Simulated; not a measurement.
`C[O][Hf]([NH2])([OH])[O][SiH3]` + `BN[SiH2]F` → `BN([SiH3])[SiH2]F` + `C[O][Hf]([NH2])([OH])[OH]`  (ligand exchange at the Si–O bond)

Program: an electronic-structure code. Geometries: PBE0-D4/def2-TZVP. ΔE: electronic, gas phase. CCSD(T)/CBS is the MP2 limit (def2-TZVPP, def2-QZVPP) plus CCSD(T) − MP2 in def2-TZVPP, frozen cores. DFT in def2-TZVPP. def2 core potentials past Kr. For Hf outer-core shells are correlated without core-valence functions, which leaves a few kJ/mol of doubt a bond. Each species was taken in one conformer, which may not be the lowest.

`C[O][Hf]([NH2])([OH])[O][SiH3]`:

Cartesian coordinates in Å:
```
C -1.322 -1.281 2.354
O -1.029 -0.732 1.115
Hf -0.565 -0.064 -0.620
N -1.555 1.700 -0.898
O -1.046 -1.207 -2.098
O 1.375 0.247 -0.628
Si 2.935 0.694 -0.672
H -2.104 -0.702 2.857
H -1.676 -2.313 2.249
H -0.433 -1.288 2.995
H -1.934 2.018 -1.778
H -1.754 2.393 -0.191
H -1.211 -1.978 -2.630
H 3.187 1.816 0.275
H 3.317 1.141 -2.040
H 3.814 -0.446 -0.290
```

`BN[SiH2]F`:

Z-matrix (Å, degrees):
```
Si
N 1 1.727
F 1 1.598 2 110.7
H 1 1.480 2 109.5 3 -116.8
H 1 1.475 2 108.4 3 118.5
B 2 1.404 1 125.5 3 -100.6
H 2 1.011 1 117.4 3 78.3
H 6 1.197 2 118.6 1 -0.9
H 6 1.196 2 119.8 1 179.4
```

`BN([SiH3])[SiH2]F`:

Cartesian coordinates in Å:
```
B -0.356 1.186 -1.103
N -0.068 0.152 -0.183
Si 1.541 0.133 0.533
Si -1.267 -1.026 0.237
F -1.797 -0.744 1.717
H -1.439 1.262 -1.608
H 0.502 1.983 -1.374
H 1.595 -1.006 1.485
H 1.791 1.401 1.256
H 2.564 -0.051 -0.525
H -0.660 -2.375 0.258
H -2.406 -0.915 -0.694
```

`C[O][Hf]([NH2])([OH])[OH]`:

Z-matrix (Å, degrees):
```
C
O 1 1.385
H 1 1.097 2 110.8
H 1 1.097 2 111.2 3 120.2
H 1 1.097 2 110.7 3 -119.7
Hf 2 1.927 1 165.4 3 -114.4
O 6 1.936 2 108.8 1 111.9
N 6 2.045 2 110.4 1 -4.9
O 6 1.938 2 108.6 1 -122.0
H 7 0.951 6 158.7 2 51.1
H 8 1.010 6 125.6 2 91.8
H 8 1.010 6 125.7 2 -90.5
H 9 0.951 6 155.9 2 -32.3
```

CCSD(T)/CBS gives +78.7 kJ/mol.

Q: Another level gave +79.8 kJ/mol. Which?
A. HF/def2-TZVPP
B. PBE0/def2-TZVPP
C. PBE-D4/def2-TZVPP
D. B2PLYP/def2-TZVPP

A: B. PBE0 79.8, B2PLYP 86.4, HF/def2-TZVPP 97.9, PBE-D4 73.8 kJ/mol.

Largest T1 diagnostic among the species: 0.015.

In def2-TZVPP, CCSD(T) changes the Hartree–Fock value by −15.6 kJ/mol (the triples alone add −2.1 kJ/mol) and MP2 changes it by −17.0 kJ/mol. The D4 term adds −6.9 kJ/mol with B3LYP and −3.4 kJ/mol with PBE0; it sums over pairs of atoms, weighted by their polarisabilities, and B3LYP, whose exchange is more repulsive, gets the larger term.

B3LYP here is the variant with VWN-RPA as its local correlation; programs differ in this.

CCSD(T)/CBS has its own doubt, a few kJ/mol and more with outer-core shells, so smaller differences from it don't rank the levels.

Wall-clock times of runs on species here (9 to 16 atoms): PBE0-D4/def2-TZVPP single point (4 runs), 2 to 2.9 s each on 2 to 4 threads, plus one NVIDIA H100 GPU for 2 of the runs; MP2/def2-QZVPP single point (4 runs), 3.8 to 39 s each on 2 to 4 threads, plus one NVIDIA H100 GPU for 2 of the runs; CCSD(T)/def2-TZVPP single point (4 runs), 6.5 s to 2.9 min each on 2 to 4 threads, plus one NVIDIA H100 GPU for 2 of the runs; PBE0-D4/def2-TZVP vibrational analysis (3 runs), 92 s to 2.5 min each on 2 threads, plus one NVIDIA H100 GPU for 2 of the runs. They ran on various AMD EPYC, Arm Neoverse and Intel Xeon processors (where recorded). Some hosts and some GPUs were shared, and the program was a development build.
